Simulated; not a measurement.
Compare A (`C=[CH][GeH2][OH]`) with its isomer B (`[GeH3][CH]1CO1`).

Program: an electronic-structure code. Geometries: PBE0-D4/def2-TZVP. ΔE: electronic, gas phase. CCSD(T)/CBS adds triple-zeta CCSD(T) − MP2 to the extrapolated MP2 energy (def2 sets, frozen cores). DFT in def2-TZVPP. B3LYP here is the variant with VWN-RPA as its local correlation; programs differ in this. For Ge outer-core shells are correlated without core-valence functions, which leaves a few kJ/mol of doubt a bond. Scalar relativity is left out up to krypton. One conformer a species, not always the lowest.

Question: Which is lower in electronic energy at CCSD(T)/CBS, and by how much? (An estimate is asked.)

Answer: Computed: A, by 165.3 kJ/mol.

Question: Give E(B) − E(A) in kJ/mol with B3LYP, B3LYP-D4, ωB97M-V, MP2/def2-TZVPP, r2SCAN-D4, PBE-D4, B2PLYP. (Best estimate.)

Answer: The calculation gave: B3LYP 159.9, B3LYP-D4 161.1, ωB97M-V 154.5, MP2/def2-TZVPP 162.9, r2SCAN-D4 147.7, PBE-D4 136.3, B2PLYP 163.7. None reverses the order clearly.

Largest T1 diagnostic: 0.012.

From PBE to PBE0 (25 % exact exchange), in def2-TZVPP and without D4, E(B) − E(A) moves by +3.7 kJ/mol. In def2-TZVPP, CCSD(T) changes the Hartree–Fock value by −16.3 kJ/mol (the triples alone add −1.1 kJ/mol) and MP2 changes it by −16.7 kJ/mol.

Wall-clock times of runs on species here (10 atoms): PBE-D4/def2-TZVPP single point (2 runs), 1.5 to 1.9 s each; CCSD(T)/def2-TZVPP single point (2 runs), 62 s to 1.8 min each. They ran on 4 threads of Arm Neoverse V2 or Intel Xeon Platinum 8488C. The hosts were shared, so the times are rough. The program was a development build.
